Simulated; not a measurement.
Born–Oppenheimer molecular dynamics of C3H11FSi (16 atoms, charge 0, multiplicity 1). It starts at the highest image of a converged band. Of that band: Neighbouring images differ by up to 2.7 eV, so the band resolves the path poorly. A vibrational analysis at the climbing image gives one clearly imaginary mode, 1220i cm⁻¹: a first-order saddle point.

The calculation used RKS BHLYP/6-31G* in the program.

```
ensemble                      : NVE (velocity Verlet)
time step                     : 0.5 fs
steps asked                   : 200
starting velocities drawn for : 300 K
seed                          : 3739
```

Frames 2.5 fs apart, positions in Å, forces in eV/Å.

Velocities at 30.0 fs (Å/ps):

```
Si 13.12 -5.47 -3.92
F -5.06 13.97 -13.78
C 0.11 -2.71 -5.97
C 6.51 -8.38 7.99
H 6.13 2.45 -25.93
H -32.87 -2.18 54.70
C -22.84 0.55 22.91
H -1.79 -2.53 -16.08
H -13.03 0.09 -21.49
H 1.66 2.21 -1.86
H 3.72 0.42 6.33
H 4.28 -5.68 2.47
H 3.44 -18.14 -4.78
H -2.95 -9.53 45.20
H -48.33 17.39 22.41
H 2.87 30.16 10.99
```

```xyz
16
Properties=species:S:1:pos:R:3:forces:R:3 time_fs=30.0 energy_less_start_eV=-1.616 T=1195
Si 0.806 0.061 -0.252 0.15 0.06 -1.78
F 1.587 -1.098 0.646 -0.36 0.73 -0.07
C 0.294 -1.113 -1.651 0.58 -0.28 0.76
C -0.652 1.393 -0.406 1.45 -1.18 0.56
H 1.951 0.988 -0.395 0.03 -0.12 -0.22
H 0.212 -0.808 1.704 -1.52 1.65 1.04
C -0.658 -0.123 2.011 0.06 -1.67 -0.46
H 1.117 -1.657 -2.071 0.73 -0.11 -0.08
H -0.191 -0.651 -2.454 -0.73 1.03 -1.20
H -0.380 -1.900 -1.348 -0.29 -0.06 0.64
H -0.796 2.191 0.281 0.33 0.52 0.80
H -0.335 1.825 -1.322 0.38 0.55 -1.05
H -1.607 0.983 -0.582 -1.05 -0.78 -0.22
H -1.395 -0.133 1.197 -0.05 -0.41 0.88
H -1.044 -0.594 2.911 -0.26 0.23 0.03
H -0.447 0.925 2.166 0.54 -0.15 0.35
16
Properties=species:S:1:pos:R:3:forces:R:3 time_fs=32.5 energy_less_start_eV=-1.976 T=1393
Si 0.839 0.048 -0.264 -0.76 1.27 -2.96
F 1.573 -1.063 0.612 0.10 -0.30 1.26
C 0.295 -1.120 -1.666 -0.14 0.54 -1.31
C -0.633 1.370 -0.385 0.30 -0.52 -0.26
H 1.967 0.990 -0.465 0.02 -0.18 -0.15
H 0.099 -0.774 1.863 0.67 -0.10 -0.01
C -0.714 -0.124 2.070 0.18 1.42 2.52
H 1.130 -1.665 -2.111 0.09 0.16 0.19
H -0.233 -0.631 -2.524 0.50 -0.17 0.86
H -0.385 -1.897 -1.334 -0.12 0.02 0.43
H -0.777 2.200 0.315 0.30 -0.46 0.00
H -0.316 1.822 -1.337 -0.01 -0.07 0.22
H -1.617 0.921 -0.596 0.48 0.06 0.27
H -1.419 -0.167 1.314 -1.42 -0.19 -1.32
H -1.170 -0.541 2.969 0.02 0.42 0.11
H -0.431 0.973 2.202 -0.22 -1.89 0.15
16
Properties=species:S:1:pos:R:3:forces:R:3 time_fs=35.0 energy_less_start_eV=-2.032 T=1425
Si 0.870 0.038 -0.282 -1.94 2.77 -4.40
F 1.561 -1.028 0.582 0.97 -1.79 2.80
C 0.296 -1.124 -1.687 -0.30 0.42 -1.41
C -0.612 1.344 -0.365 0.05 -0.14 -0.82
H 1.985 0.981 -0.545 0.05 -0.19 -0.07
H 0.024 -0.749 2.025 1.96 -1.62 -0.49
C -0.770 -0.118 2.139 -2.33 1.46 1.80
H 1.149 -1.664 -2.141 -0.46 0.25 0.36
H -0.251 -0.617 -2.551 0.77 -0.56 1.32
H -0.395 -1.891 -1.296 0.34 0.37 -0.04
H -0.740 2.184 0.351 0.17 -0.90 -0.39
H -0.296 1.817 -1.343 -0.26 -0.44 1.00
H -1.603 0.861 -0.595 1.09 0.54 0.54
H -1.511 -0.213 1.370 0.02 0.07 -0.50
H -1.295 -0.465 3.033 0.26 0.40 0.21
H -0.426 0.922 2.247 -0.42 -0.63 0.10
16
Properties=species:S:1:pos:R:3:forces:R:3 time_fs=37.5 energy_less_start_eV=-2.160 T=1495
Si 0.896 0.033 -0.310 -2.82 3.78 -5.48
F 1.551 -0.999 0.561 1.76 -3.01 3.99
C 0.296 -1.126 -1.713 0.43 0.08 0.71
C -0.590 1.316 -0.349 1.16 -0.60 -0.39
H 2.006 0.962 -0.629 0.11 -0.13 -0.02
H 0.040 -0.798 2.162 -1.20 0.35 -0.15
C -0.837 -0.107 2.217 -1.27 -3.23 -0.02
H 1.145 -1.651 -2.152 -0.16 -0.15 0.08
H -0.230 -0.631 -2.509 -0.26 0.25 -0.28
H -0.386 -1.866 -1.259 0.36 0.25 -0.27
H -0.694 2.120 0.368 -0.04 -0.18 0.22
H -0.289 1.789 -1.297 -0.04 -0.05 0.22
H -1.533 0.828 -0.565 -0.11 0.04 0.33
H -1.602 -0.254 1.397 1.51 0.37 0.80
H -1.406 -0.365 3.110 0.34 0.15 0.26
H -0.440 0.844 2.297 0.24 2.08 0.01
16
Properties=species:S:1:pos:R:3:forces:R:3 time_fs=40.0 energy_less_start_eV=-2.276 T=1560
Si 0.917 0.036 -0.350 -2.70 3.53 -5.43
F 1.547 -0.980 0.553 1.77 -3.07 4.20
C 0.297 -1.128 -1.737 1.14 0.31 2.05
C -0.562 1.286 -0.335 1.97 -1.05 0.63
H 2.034 0.935 -0.714 0.13 -0.04 0.01
H -0.003 -0.836 2.289 -2.09 0.97 -0.05
C -0.909 -0.110 2.296 1.06 -1.81 0.59
H 1.133 -1.646 -2.158 0.33 -0.53 -0.31
H -0.224 -0.630 -2.483 -1.03 0.84 -1.46
H -0.359 -1.828 -1.236 -0.13 -0.31 -0.12
H -0.650 2.045 0.399 -0.12 0.50 0.76
H -0.284 1.760 -1.242 0.22 0.63 -1.06
H -1.472 0.796 -0.514 -1.33 -0.59 0.02
H -1.615 -0.275 1.463 0.88 0.30 0.34
H -1.497 -0.258 3.201 0.29 -0.12 0.13
H -0.449 0.863 2.347 -0.42 0.42 -0.30
16
Properties=species:S:1:pos:R:3:forces:R:3 time_fs=42.5 energy_less_start_eV=-2.762 T=1827
Si 0.933 0.047 -0.401 -1.49 1.99 -4.08
F 1.548 -0.969 0.557 1.02 -1.91 3.22
C 0.304 -1.128 -1.751 0.35 1.35 0.01
C -0.526 1.251 -0.318 0.48 -0.40 0.53
H 2.069 0.905 -0.799 0.06 0.01 0.05
H -0.157 -0.824 2.412 -0.11 -0.34 0.09
C -0.977 -0.121 2.379 1.67 1.97 2.20
H 1.135 -1.670 -2.181 -0.07 -0.23 -0.24
H -0.266 -0.591 -2.527 0.29 -0.50 0.28
H -0.339 -1.807 -1.221 -0.37 -0.48 -0.07
H -0.611 1.994 0.467 0.04 -0.08 -0.03
H -0.269 1.762 -1.238 -0.22 0.30 -0.29
H -1.474 0.737 -0.461 0.05 0.15 0.07
H -1.581 -0.280 1.543 -0.87 -0.08 -1.21
H -1.570 -0.157 3.298 0.16 -0.30 -0.28
H -0.482 0.908 2.381 -0.99 -1.46 -0.25
16
Properties=species:S:1:pos:R:3:forces:R:3 time_fs=45.0 energy_less_start_eV=-2.911 T=1911
Si 0.945 0.062 -0.460 0.16 -0.05 -2.06
F 1.553 -0.965 0.572 0.10 -0.32 1.59
C 0.313 -1.121 -1.765 -0.27 0.61 -0.95
C -0.487 1.214 -0.298 -0.91 0.76 -0.01
H 2.108 0.876 -0.881 -0.05 0.05 0.08
H -0.313 -0.837 2.542 2.03 -1.91 0.37
C -1.038 -0.122 2.471 -1.03 3.01 0.50
H 1.133 -1.706 -2.216 -0.61 0.29 0.06
H -0.296 -0.576 -2.561 0.91 -1.04 1.01
H -0.338 -1.810 -1.212 0.03 0.06 -0.41
H -0.570 1.938 0.535 0.20 -0.48 -0.72
H -0.267 1.781 -1.249 -0.62 -0.36 0.94
H -1.475 0.686 -0.404 1.16 0.68 0.01
H -1.587 -0.287 1.567 -0.68 -0.09 -0.04
H -1.636 -0.073 3.381 -0.25 -0.42 -0.35
H -0.567 0.879 2.401 -0.16 -0.80 -0.02
16
Properties=species:S:1:pos:R:3:forces:R:3 time_fs=47.5 energy_less_start_eV=-3.076 T=2001
Si 0.958 0.077 -0.524 1.58 -1.77 -0.07
F 1.558 -0.962 0.591 -0.56 0.97 0.02
C 0.321 -1.112 -1.783 -0.13 -0.78 -0.15
C -0.452 1.180 -0.279 -0.81 1.24 -0.21
H 2.143 0.850 -0.958 -0.13 0.10 0.09
H -0.377 -0.937 2.691 -0.26 0.78 0.03
C -1.103 -0.113 2.565 -0.57 -2.06 -1.19
H 1.100 -1.728 -2.250 -0.28 0.29 0.05
H -0.279 -0.617 -2.543 0.06 -0.18 -0.12
H -0.336 -1.810 -1.226 0.25 0.37 -0.41
H -0.517 1.860 0.566 0.27 0.07 -0.17
H -0.300 1.783 -1.211 -0.50 -0.23 0.76
H -1.417 0.669 -0.347 0.35 0.11 -0.16
H -1.633 -0.300 1.589 -0.03 -0.05 1.60
H -1.716 -0.014 3.444 -0.60 -0.36 -0.05
H -0.657 0.812 2.418 1.38 1.52 -0.02
16
Properties=species:S:1:pos:R:3:forces:R:3 time_fs=50.0 energy_less_start_eV=-2.941 T=1927
Si 0.974 0.088 -0.588 2.40 -2.75 1.48
F 1.561 -0.955 0.611 -0.91 1.75 -1.18
C 0.328 -1.107 -1.802 0.37 -1.29 0.64
C -0.420 1.153 -0.260 0.09 1.13 0.17
H 2.172 0.830 -1.030 -0.12 0.15 0.06
H -0.446 -1.001 2.841 -1.17 2.01 -0.28
C -1.170 -0.110 2.655 0.80 -2.02 -0.75
H 1.052 -1.735 -2.283 0.54 -0.16 -0.23
H -0.261 -0.666 -2.535 -1.05 0.89 -1.48
H -0.321 -1.792 -1.262 -0.10 0.01 0.14
H -0.449 1.786 0.588 0.27 0.66 0.71
H -0.361 1.775 -1.134 -0.22 0.61 -0.49
H -1.343 0.656 -0.299 -1.20 -0.87 -0.12
H -1.685 -0.317 1.696 -0.23 -0.22 1.02
H -1.829 0.025 3.502 -0.23 -0.17 -0.15
H -0.677 0.815 2.437 0.76 0.26 0.47
16
Properties=species:S:1:pos:R:3:forces:R:3 time_fs=52.5 energy_less_start_eV=-3.003 T=1960
Si 0.994 0.093 -0.650 2.63 -2.93 2.55
F 1.561 -0.944 0.627 -1.01 2.13 -1.99
C 0.336 -1.107 -1.819 -0.62 -0.59 -1.63
C -0.390 1.131 -0.240 -1.03 1.27 0.54
H 2.194 0.818 -1.098 -0.04 0.16 0.03
H -0.576 -0.957 2.977 0.00 0.48 0.02
C -1.234 -0.117 2.741 1.04 1.38 0.60
H 1.032 -1.748 -2.327 0.58 -0.13 -0.13
H -0.292 -0.673 -2.598 0.11 0.20 0.04
H -0.313 -1.774 -1.289 -0.42 -0.35 0.54
H -0.365 1.745 0.645 0.16 0.11 0.15
H -0.437 1.799 -1.079 -0.09 0.60 -0.51
H -1.325 0.600 -0.257 -0.22 -0.35 0.14
H -1.754 -0.348 1.856 -0.85 -0.48 -1.00
H -1.955 0.054 3.551 0.43 0.04 -0.29
H -0.655 0.832 2.484 -0.68 -1.53 0.95
16
Properties=species:S:1:pos:R:3:forces:R:3 time_fs=55.0 energy_less_start_eV=-2.864 T=1885
Si 1.021 0.092 -0.705 2.26 -2.58 3.23
F 1.558 -0.925 0.636 -0.95 2.25 -2.52
C 0.342 -1.111 -1.844 -1.34 -1.10 -2.88
C -0.364 1.116 -0.218 -2.13 1.82 0.02
H 2.213 0.816 -1.165 0.03 0.12 0.01
H -0.700 -0.894 3.119 1.68 -2.10 0.83
C -1.293 -0.117 2.829 -1.50 2.67 -0.49
H 1.043 -1.768 -2.377 -0.06 0.31 0.34
H -0.320 -0.666 -2.662 0.97 -0.35 1.16
H -0.325 -1.772 -1.289 0.07 0.05 0.11
H -0.273 1.711 0.710 -0.09 -0.49 -0.64
H -0.517 1.853 -1.049 0.18 -0.48 0.67
H -1.320 0.524 -0.207 1.11 0.56 0.28
H -1.864 -0.404 1.970 -0.02 -0.17 -0.71
H -2.057 0.085 3.586 0.54 0.27 0.11
H -0.667 0.771 2.582 -0.75 -0.77 0.47
16
Properties=species:S:1:pos:R:3:forces:R:3 time_fs=57.5 energy_less_start_eV=-2.950 T=1931
Si 1.052 0.086 -0.754 1.40 -2.03 3.58
F 1.552 -0.900 0.638 -0.78 2.19 -2.84
C 0.341 -1.121 -1.882 -0.84 -1.54 -1.51
C -0.348 1.110 -0.196 -1.19 1.49 -0.58
H 2.234 0.821 -1.230 0.04 0.01 0.05
H -0.748 -0.926 3.298 -0.30 0.00 -0.10
C -1.359 -0.107 2.915 -1.94 -2.66 -0.30
H 1.053 -1.772 -2.409 -0.22 0.20 0.35
H -0.296 -0.676 -2.666 0.33 0.00 0.39
H -0.333 -1.768 -1.283 0.50 0.33 -0.37
H -0.185 1.651 0.743 -0.20 -0.28 -0.33
H -0.588 1.883 -0.985 0.34 -0.73 0.82
H -1.257 0.477 -0.141 0.67 0.43 0.29
H -1.974 -0.468 2.046 1.23 0.46 0.51
H -2.130 0.132 3.627 0.15 0.44 0.64
H -0.714 0.674 2.706 0.82 1.69 -0.60
```

Of the whole run (100 fs, mean temperature of the second half 1803 K): The conserved energy stayed within 0.36 meV per atom of its start (net change 0.23 meV per atom), so the integration is sound. The kinetic energy rose, since the run started high on the potential surface and went downhill. It ends in pieces (C2H7FSi + CH4), so much of that is their flight and rotation, not heat. A run of 0.1 ps of so small a system gives no equilibrium averages. The orbitals stay closed-shell, which can raise the energy where a bond breaks towards radicals; this wasn't checked here.

Run time: 7.9 min on 2 threads of Intel(R) Xeon(R) Platinum 8488C (Sapphire Rapids), on a shared host, peak memory 0.25 GiB.
